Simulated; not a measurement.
Species: the terbium ion Tb4+. Configuration: [Xe] 4f7 (the NIST ground configuration). Calculated with a radial shooting solver on a logarithmic mesh with Libxc functionals: scalar-relativistic Kohn-Sham, Wu-Cohen GGA, spin-polarised, spherical densities, finite nucleus; open shells are filled with parallel spins first (spin-orbit coupling, left out, can overturn this in heavy ions); Fermi nuclear charge, rms radius 5.06 fm.

X-ray form factor f0, the Fourier transform of the density (f0(0) = 61):

sin(theta)/lambda (1/angstrom),f0 (electrons)
0.05,60.427
0.1,58.792
0.15,56.321
0.2,53.318
0.25,50.083
0.3,46.859
0.4,40.996
0.5,36.153
0.6,32.160
0.8,25.890
1,21.397
1.25,17.765
1.5,15.426
2,11.853

Cost: the calculation behind this took 0.22 s of wall time on one thread (processor not recorded).
